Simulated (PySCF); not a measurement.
Compound: CF3C(O)NHCH3, C3H4F3NO.
Atom-mapped SMILES: `[CH3:1][NH:2][C:3](=[O:4])[C:5]([F:6])([F:7])[F:8]` (hydrogens: H9, H10, H11 on C1; H12 on N2)

Computed with PySCF at wB97X-D/pcSseg-2, non-relativistic, on one gas-phase PBE0-D3(BJ)/def2-TZVP geometry that isn't relaxed in the solvent. The solvent is an IEF-PCM continuum (Bondi radii, 1.10 Å for H, scaled by 1.2). The model holds no explicit solvent molecules, cavitation or dispersion.

Gas phase at wB97X-D/pcSseg-2: HOMO -10.07 eV, LUMO 1.54 eV, dipole 4.29 D.

**Question.** What does the continuum do to the energy, the frontier levels and the dipole at wB97X-D/pcSseg-2 in chloroform?

**Answer.** 
```json
{"solvent": "chloroform", "ε": "4.711", "E(solvent) − E(gas) (kJ/mol)": "-22.14", "polarisation term (kJ/mol)": "-25.87", "distortion of the solute (kJ/mol)": "3.73", "HOMO (eV)": "-9.88", "LUMO (eV)": "1.59", "dipole (D)": "5.20"}
```

The first energy column is the sum of the next two and covers electrostatics alone.

**Question.** Which radius a makes the point-dipole formula ΔE = −[(ε − 1)/(2ε + 1)]·μ²/a³ give the value in chloroform, with the gas-phase dipole?

**Answer.** μ = 1.686 au and |ΔE| = 0.00843 Eh give a = 2.61 Å; the farthest nucleus lies 2.79 Å from the centroid of the nuclei, so such a sphere wouldn't even hold the nuclei. The formula assumes a rigid point dipole at the centre of a sphere.

The run took 61 s on one thread, Arm Neoverse V2 (aarch64), shared host with 48 logical CPUs at a one-minute load of 7.1, and the process peaked at 1.7 GiB of memory. This is the whole shielding run at wB97X-D/pcSseg-2 in chloroform, SCF included.

Shape of the structure used: `[CH3:1][NH:2][C:3](=[O:4])[C:5]([F:6])([F:7])[F:8]`: C1–N2–C3–O4 0°, N2–C3–C5–F6 118°.

The pairwise dispersion term of wB97X-D wasn't added to the energies; at a given geometry it leaves orbitals and properties as they are.
